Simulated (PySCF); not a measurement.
## CH9FGeSi2

The system: CH9FGeSi2, a small molecule; neutral, singlet. The structure, one conformer, was relaxed in the gas phase by PBE0-D3(BJ)/def2-SVP. No frequency run checks that it is a minimum.

SMILES: F[C]([SiH3])([SiH3])[GeH3]

Coordinates in Å:
```
C1      0.488    0.029    0.057
Si2    -0.127    1.508    1.079
Si3     0.010   -1.649    0.808
Ge4    -0.049    0.169   -1.846
F5      1.907    0.091    0.062
H6     -1.622    1.492    1.093
H7      0.387    1.406    2.477
H8      0.356    2.780    0.466
H9      0.578   -2.753   -0.020
H10     0.539   -1.750    2.200
H11    -1.481   -1.756    0.828
H12     0.579   -1.003   -2.617
H13     0.474    1.503   -2.402
H14    -1.584    0.115   -1.956
```

Shieldings: GIAO PBE0/pcSseg-1. Shifts are against computed references at the same level: C TMS (σ 184.4 ppm), H TMS (σ 31.27 ppm), Si TMS (σ 352.0 ppm). Core levels by delta-SCF with SCAN, pcX-2 on the ionised atom and pcseg-1 elsewhere, spin-free X2C (2p3/2 is the spin-free 2p value less a third of a first-order spin-orbit splitting); from the vacuum level, for chosen atoms.

(1) Give the NMR and core-level values of the distinct atoms.

(2) By CAM-B3LYP/def2-SVPD (TDDFT singlets, Tamm-Dancoff triplets, ionisation by delta-SCF), where does absorption start, and what does vertical ionisation take?

Answers

(1) 
| atoms | bonded to | σ (ppm) | δ (ppm) | core level (eV) |
| --- | --- | --- | --- | --- |
| C1 | 1 F + 1 Ge + 2 Si | 105.3 | 79.1 | 1s 291.64 |
| Si2 Si3 | 1 C + 3 H | 413.8 | -61.8 | 2p3/2 106.86 |
| Ge4 | 1 C + 3 H | 1534.9 | - | - |
| F5 | 1 C | 468.5 | - | 1s 691.90 |
| H6 H7 H8 | 1 Si | 27.04 | 4.22 | - |
| H9 H10 H11 | 1 Si | 27.04 | 4.22 | - |
| H12 H13 H14 | 1 Ge | 27.03 | 4.24 | - |

Values are those of this one static structure, with the three H of a rotating XH3 group averaged; atoms that internal rotation interchanges would show their mean in an NMR spectrum.

(2) The lowest singlet lies at 6.86 eV (f 0.023), the strongest of the first 6 at 7.79 eV (f 0.188), the lowest triplet at 6.36 eV; vertical ionisation takes 10.19 eV.

Shieldings and excitations lack spin-orbit coupling, which matters at and next to atoms heavier than Zn.

Run times: 3 timed runs behind this (inputs of 14 atoms) needed 22 s to 1.7 min of wall time each, on one thread of Arm Neoverse V1. For example: PBE0/pcSseg-1 NMR shielding, 22 s; TDDFT CAM-B3LYP/def2-SVPD, 1.7 min. Each time covers all that its run computed. The hosts were shared, so the times are rough.
